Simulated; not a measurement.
`[CH3][SnH2][SiH2][InH][Cl]`, one more setting.

```yaml
crystal:
  periodic: [false, false, false]
  atoms:
    - {symbol: C, position_ang: [-0.530789, -0.265268, 2.142523]}
    - {symbol: Sn, position_ang: [1.197591, -0.269174, 0.884255]}
    - {symbol: Si, position_ang: [0.506961, -0.766692, -1.540854]}
    - {symbol: In, position_ang: [-0.869281, 1.196627, -2.407399]}
    - {symbol: Cl, position_ang: [-2.358818, 1.861617, -0.689414]}
    - {symbol: H, position_ang: [-1.258450, 0.441960, 1.745590]}
    - {symbol: H, position_ang: [-0.248168, 0.026242, 3.154008]}
    - {symbol: H, position_ang: [-0.970852, -1.261919, 2.165572]}
    - {symbol: H, position_ang: [2.332224, -1.437354, 1.415653]}
    - {symbol: H, position_ang: [1.963907, 1.262416, 0.919167]}
    - {symbol: H, position_ang: [-0.386374, -1.960262, -1.579848]}
    - {symbol: H, position_ang: [1.670101, -1.038419, -2.430859]}
    - {symbol: H, position_ang: [-1.048041, 2.210217, -3.778394]}
basis:
  gaussian: {orbitals: def2-TZVP}
hamiltonian: {xc: {name: B3LYP}}
scf: {lower_state_search: light}
```

```sh
$ dft run in.yaml --threads 2 --pin off --events-out ev --progress --plain --max-ram 22528MiB --backend cpu
```

Shortened log:

```
Functional definition: B3LYP
1953 factors; their error is unknown
mean field evaluation 1: about -32571.9022 eV, gradient 6.0e1 eV
mean field evaluation 2: about -32563.6280 eV, gradient 7.7e1 eV
mean field evaluation 4: about -32580.3496 eV, gradient 4.1e0 eV
mean field evaluation 8: about -32580.3892 eV, gradient 7.3e-2 eV
mean field evaluation 16: about -32580.5295 eV, gradient 1.3e-4 eV
mean field -32580.52954916 eV, -1197.3123770554 hartree, gradient 2.3e-5 eV, S^2 0.000000; 0 other end points of the search recorded, 0 dependent functions left out
reference -32580.52993632 eV, -1197.3123912833 hartree; 44, 44 occupied and 209, 209 virtual orbitals, 1953 factors
Total energy: -32580.52993632 eV, -1197.3123912833 hartree
```

It took 7.5 s on 2 threads of an AMD EPYC 7R13 on a shared host, with 0.81 GiB of host memory at the peak.
